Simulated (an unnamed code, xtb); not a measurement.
One start relaxed at several levels (xtb for GFN2-xTB, else the unnamed code in def2-TZVP; the unnamed code runs restricted): O3Ti2, start arrangement: trapezoid, atoms in the order O-Ti-O-Ti-O.

```xyz
5

O      0.8030    -1.6672     1.2240
Ti    -0.9834    -0.5823     0.9940
O      0.6924    -0.1256    -0.1910
Ti    -1.0940     0.9592    -0.4210
O      0.5819     1.4159    -1.6060
```
Charge 0, spin multiplicity 1.

The start has about C2v symmetry, which a relaxation tends to keep; saddle points are then followed down their imaginary modes, and whether a run stops on one can hang on numerical noise. Bonds are judged by distance (1.2 times the sum of covalent radii, 1.32 for bridging hydrogen, 1.5 where pieces are held stiffly; atoms across a flat four-ring of two O, N, S or halogen bridges, and doubly bridged s-block atoms, are not joined).

```json
[
 {"level": "GFN2-xTB", "first stationary point": "minimum", "lowering from it (kcal/mol)": "0.0", "final structure": "network as at the start; three-dimensional, 5 bonds (2 O with 1 neighbour, 1 O with 2 neighbours, 2 Ti with 3 neighbours)", "point group": "C2", "O–O bonds (Å)": "-", "O–Ti bonds (Å)": "1.605 to 1.793", "Ti–Ti bonds (Å)": "2.597", "lowest mode (cm⁻¹)": "89", "rough cost (core-s, shared machine)": "-"},
 {"level": "B3LYP (VWN5)-D3(BJ)", "first stationary point": "saddle of order 4, 662i, 260i, 258i, 231i cm⁻¹", "lowering from it (kcal/mol)": "111.0", "final structure": "…", "point group": "…", "O–O bonds (Å)": "…", "O–Ti bonds (Å)": "…", "Ti–Ti bonds (Å)": "…", "lowest mode (cm⁻¹)": "…", "rough cost (core-s, shared machine)": "700"}
]
```

Estimate the withheld B3LYP (VWN5)-D3(BJ) entries.


- B3LYP (VWN5)-D3(BJ), final structure: three-dimensional, 8 bonds (1 O with 2 neighbours, 2 O with 3 neighbours, 2 Ti with 4 neighbours)
- B3LYP (VWN5)-D3(BJ), point group: Cs
- B3LYP (VWN5)-D3(BJ), O–O bonds (Å): 1.464
- B3LYP (VWN5)-D3(BJ), O–Ti bonds (Å): 1.845 to 2.030
- B3LYP (VWN5)-D3(BJ), Ti–Ti bonds (Å): 2.109
- B3LYP (VWN5)-D3(BJ), lowest mode (cm⁻¹): 234

The multiplicity was held at 1; other spin states were not compared, and one may lie lower.
GFN2-xTB: The run left the plane of its flat start without a push: numerical noise or an electronic solution of lower symmetry broke it.
B3LYP (VWN5)-D3(BJ): Another start of this set ends 114.4 kcal/mol lower at this level (three-dimensional, 7 bonds (3 O with 2 neighbours, 2 Ti with 4 neighbours); D3h).
